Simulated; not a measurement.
The numbers below are computed, except where a source is named.
Ionisation ladder of thorium, from Th XXIII to Th XLIV. Each ion is in the ground configuration listed by NIST, and IE = E(next ion) - E(this ion). Level of theory: scalar-relativistic Kohn-Sham, PBE, spin-polarised, spherical densities, finite nucleus; open shells are filled with parallel spins first (spin-orbit coupling, left out, can overturn this in heavy ions); Fermi nuclear charge, rms radius 5.7848 fm (a radial shooting solver on a logarithmic mesh with Libxc functionals).

Th XXIII: configuration [Xe] 4f14; E (hartree) -26257.1219; IE, Delta-SCF (eV) 647.90; <r> HOMO (bohr) 0.724; IE, NIST (eV) 650; kind theory; error (eV) -2.1
Th XXIV: configuration [Kr] 4d10 4f14 5s2 5p5; E (hartree) -26233.3119; IE, Delta-SCF (eV) 678.14; <r> HOMO (bohr) 0.719; IE, NIST (eV) 680; kind theory; error (eV) -1.9
Th XXV: configuration [Kr] 4d10 4f14 5s2 5p4; E (hartree) -26208.3909; IE, Delta-SCF (eV) 708.40; <r> HOMO (bohr) 0.713; IE, NIST (eV) 720; kind theory; error (eV) -11.6
Th XXVI: configuration [Kr] 4d10 4f14 5s2 5p3; E (hartree) -26182.3577; IE, Delta-SCF (eV) 746.29; <r> HOMO (bohr) 0.707; IE, NIST (eV) 750; kind theory; error (eV) -3.7
Th XXVII: configuration [Kr] 4d10 4f14 5s2 5p2; E (hartree) -26154.9320; IE, Delta-SCF (eV) 777.55; <r> HOMO (bohr) 0.702; IE, NIST (eV) 830; kind theory; error (eV) -52.5
Th XXVIII: configuration [Kr] 4d10 4f14 5s2 5p1; E (hartree) -26126.3577; IE, Delta-SCF (eV) 808.80; <r> HOMO (bohr) 0.697; IE, NIST (eV) 870; kind theory; error (eV) -61.2
Th XXIX: configuration [Kr] 4d10 4f14 5s2; E (hartree) -26096.6347; IE, Delta-SCF (eV) 952.05; <r> HOMO (bohr) 0.640; IE, NIST (eV) 970; kind theory; error (eV) -17.9
Th XXX: configuration [Kr] 4d10 4f14 5s1; E (hartree) -26061.6475; IE, Delta-SCF (eV) 989.15; <r> HOMO (bohr) 0.636; IE, NIST (eV) 1010; kind theory; error (eV) -20.8
Th XXXI: configuration [Kr] 4d10 4f14; E (hartree) -26025.2968; IE, Delta-SCF (eV) 1157.8; <r> HOMO (bohr) 0.353; IE, NIST (eV) 1090; kind theory; error (eV) +67.8
Th XXXII: configuration [Kr] 4d10 4f13; E (hartree) -25982.7498; IE, Delta-SCF (eV) 1217.7; <r> HOMO (bohr) 0.349; IE, NIST (eV) 1160; kind theory; error (eV) +57.7
Th XXXIII: configuration [Kr] 4d10 4f12; E (hartree) -25937.9990; IE, Delta-SCF (eV) 1278.7; <r> HOMO (bohr) 0.345; IE, NIST (eV) 1240; kind theory; error (eV) +38.7
Th XXXIV: configuration [Kr] 4d10 4f11; E (hartree) -25891.0067; IE, Delta-SCF (eV) 1340.7; <r> HOMO (bohr) 0.341; IE, NIST (eV) 1310; kind theory; error (eV) +30.7
Th XXXV: configuration [Kr] 4d10 4f10; E (hartree) -25841.7360; IE, Delta-SCF (eV) 1403.7; <r> HOMO (bohr) 0.338; IE, NIST (eV) 1380; kind theory; error (eV) +23.7
Th XXXVI: configuration [Kr] 4d10 4f9; E (hartree) -25790.1511; IE, Delta-SCF (eV) 1467.6; <r> HOMO (bohr) 0.334; IE, NIST (eV) 1460; kind theory; error (eV) +7.6
Th XXXVII: configuration [Kr] 4d10 4f8; E (hartree) -25736.2171; IE, Delta-SCF (eV) 1532.5; <r> HOMO (bohr) 0.331; IE, NIST (eV) 1530; kind theory; error (eV) +2.5
Th XXXVIII: configuration [Kr] 4d10 4f7; E (hartree) -25679.9000; IE, Delta-SCF (eV) 1614.5; <r> HOMO (bohr) 0.326; IE, NIST (eV) 1600; kind theory; error (eV) +14.5
Th XXXIX: configuration [Kr] 4d10 4f6; E (hartree) -25620.5675; IE, Delta-SCF (eV) 1682.3; <r> HOMO (bohr) 0.323; IE, NIST (eV) 1680; kind theory; error (eV) +2.3
Th XL: configuration [Kr] 4d10 4f5; E (hartree) -25558.7434; IE, Delta-SCF (eV) 1751.1; <r> HOMO (bohr) 0.320; IE, NIST (eV) 1760; kind theory; error (eV) -8.9
Th XLI: configuration [Kr] 4d10 4f4; E (hartree) -25494.3927; IE, Delta-SCF (eV) 1820.8; <r> HOMO (bohr) 0.317; IE, NIST (eV) 1830; kind theory; error (eV) -9.2
Th XLII: configuration [Kr] 4d10 4f3; E (hartree) -25427.4812; IE, Delta-SCF (eV) 1891.4; <r> HOMO (bohr) 0.314; IE, NIST (eV) 1910; kind theory; error (eV) -18.6
Th XLIII: configuration [Kr] 4d10 4f2; E (hartree) -25357.9752; IE, Delta-SCF (eV) 1962.8; <r> HOMO (bohr) 0.311; IE, NIST (eV) 1980; kind theory; error (eV) -17.2
Th XLIV: configuration [Kr] 4d10 4f1; E (hartree) -25285.8422; IE, Delta-SCF (eV) 2035.2; <r> HOMO (bohr) 0.308; IE, NIST (eV) 2060; kind theory; error (eV) -24.8

Reference values: NIST Atomic Spectra Database (exp. = measured, semi-emp. = semi-empirical, theory = theoretical value adopted there). The ionisation energy per charge of the ion left behind rises most, in proportion, at Th XXIX ([Kr] 4d10 4f14 5s2), from 28.886 to 32.829 eV. Open shells are spherical and high-spin; term and fine-structure splittings are not resolved. Spin-orbit splitting is averaged out at the scalar-relativistic level.

Timing: 23 timed runs behind this needed 0.2 to 0.28 s of wall time each (median 0.22 s), on one thread (processor not recorded).
